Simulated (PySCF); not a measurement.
Molfile (atoms numbered from 1):
```
C5H8O2Si
     RDKit          3D

 16 15  0  0  0  0  0  0  0  0999 V2000
    3.2590    0.7925    0.3224 C   0  0  0  0  0  0  0  0  0  0  0  0
    2.0919   -0.0586    0.2480 C   0  0  0  0  0  0  0  0  0  0  0  0
    1.1444   -0.7907    0.1993 C   0  0  0  0  0  0  0  0  0  0  0  0
   -0.0323   -1.6394    0.1164 C   0  0  0  0  0  0  0  0  0  0  0  0
   -1.1391   -0.8232   -0.5207 C   0  0  0  0  0  0  0  0  0  0  0  0
   -1.4325   -0.8636   -1.6846 O   0  0  0  0  0  0  0  0  0  0  0  0
   -1.7496   -0.0264    0.3420 O   0  0  0  0  0  0  0  0  0  0  0  0
   -2.9560    1.0227   -0.1173 Si  0  0  0  0  0  4  0  0  0  0  0  0
    3.8126    0.5880    1.2384 H   0  0  0  0  0  0  0  0  0  0  0  0
    2.9560    1.8391    0.3189 H   0  0  0  0  0  0  0  0  0  0  0  0
    3.9082    0.6090   -0.5332 H   0  0  0  0  0  0  0  0  0  0  0  0
   -0.3352   -1.9490    1.1193 H   0  0  0  0  0  0  0  0  0  0  0  0
    0.1794   -2.5116   -0.5058 H   0  0  0  0  0  0  0  0  0  0  0  0
   -4.0618    0.2605   -0.6857 H   0  0  0  0  0  0  0  0  0  0  0  0
   -3.2381    1.5750    1.1998 H   0  0  0  0  0  0  0  0  0  0  0  0
   -2.4146    1.9846   -1.0688 H   0  0  0  0  0  0  0  0  0  0  0  0
  1  2  1  0
  2  3  3  0
  3  4  1  0
  4  5  1  0
  5  6  2  0
  5  7  1  0
  7  8  1  0
  1  9  1  0
  1 10  1  0
  1 11  1  0
  4 12  1  0
  4 13  1  0
  8 14  1  0
  8 15  1  0
  8 16  1  0
M  END
```

[PySCF 2.14: structure optimised with GFN2-xTB; GIAO PBE0/pcSseg-1 shieldings; no relativistic terms; one averaged value for each set of equivalent atoms; one conformer; isolated molecule]

Chemical shifts δ = σref − σ; $^{13}$C, $^{1}$H, $^{29}$Si against TMS; $^{17}$O against H2O, all at this level.

```json
{"atoms": "C2", "nucleus": "$^{13}$C", "count": "1", "Hirshfeld charge": "-0.05", "δ (ppm)": "86.7"}
{"atoms": "C5", "nucleus": "$^{13}$C", "count": "1", "Hirshfeld charge": "0.23", "δ (ppm)": "174.7"}
{"atoms": "C4", "nucleus": "$^{13}$C", "count": "1", "Hirshfeld charge": "-0.06", "δ (ppm)": "30.4"}
{"atoms": "C3", "nucleus": "$^{13}$C", "count": "1", "Hirshfeld charge": "-0.07", "δ (ppm)": "78.4"}
{"atoms": "Si8", "nucleus": "$^{29}$Si", "count": "1", "Hirshfeld charge": "0.39", "δ (ppm)": "?"}
{"atoms": "O6", "nucleus": "$^{17}$O", "count": "1", "Hirshfeld charge": "-0.25", "δ (ppm)": "458.5"}
{"atoms": "H14/H15/H16", "nucleus": "$^{1}$H", "count": "3", "Hirshfeld charge": "-0.07", "δ (ppm)": "?"}
{"atoms": "C1", "nucleus": "$^{13}$C", "count": "1", "Hirshfeld charge": "-0.10", "δ (ppm)": "?"}
{"atoms": "H9/H10/H11", "nucleus": "$^{1}$H", "count": "3", "Hirshfeld charge": "0.06", "δ (ppm)": "2.02"}
{"atoms": "H12/H13", "nucleus": "$^{1}$H", "count": "2", "Hirshfeld charge": "0.06", "δ (ppm)": "3.25"}
{"atoms": "O7", "nucleus": "$^{17}$O", "count": "1", "Hirshfeld charge": "-0.19", "δ (ppm)": "187.1"}
```

Complete the table.

## Answers


- C1: 4.8 ppm, propargylic methyl carbon; a saturated carbon with 1 carbon neighbour and no heteroatom attached
- H14/H15/H16: 4.79 ppm, hydrogen on a silicon bonded to O
- Si8: -38.8 ppm, silicon bonded to O, 3 H

Shifts are as computed. Against solution values, carbons near 30 ppm lie about +3 ppm off and those near 130 ppm about +5 ppm. Of 1211 compounds with measured shifts, 218 miss one by over three times the rms of a fit or turn the order of signals round; such compounds aren't used in these exercises. Unscaled 17O shifts of doubly bonded oxygen tend to come out too high, by tens of ppm or more. Experimental scales use liquid or dissolved standards, which lie at an offset from isolated H2O (liquid H2O: subtract about 36 ppm).

The PBE0/pcSseg-1 NMR shielding run behind this (16 atoms in its input) took 75 s (wall time) on one thread of Intel Xeon at 2.5 GHz, with a peak memory of 0.82 GiB. The host was shared with other jobs.
